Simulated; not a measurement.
Results of a calculation; reference values are marked as such.
Pu XCIII, 2 electrons, occupied as [He] (the NIST ground configuration).

Code: a radial shooting solver on a logarithmic mesh with Libxc functionals. Model: scalar-relativistic Kohn-Sham, PBE, spin-unpolarised, spherical densities, finite nucleus; Fermi nuclear charge, rms radius 5.8948 fm.

Energy parts (Ry):
total: -20276.3863
kinetic: 27628.6002
electron-nucleus: -48049.9996
Hartree: 292.2862
exchange-correlation: -147.2732

Orbitals (lengths in bohr, moments of r in powers of bohr; <r^-3> diverges for s and p1/2):
orbital,occ.,eigenvalue (Ry),<r^-3>,<r^4>
1s,2,-10011.72,-,1.705e-07
2s,0,-2563.658,-,0.00001961
2p,0,-2280.953,58820,0.00001686

The highest occupied level is 1s at -136216 eV. The density falls to 0.001 e/bohr^3 at r = 0.10 bohr.

Run time: the run behind this took 0.04 s of wall time on one thread (processor not recorded).
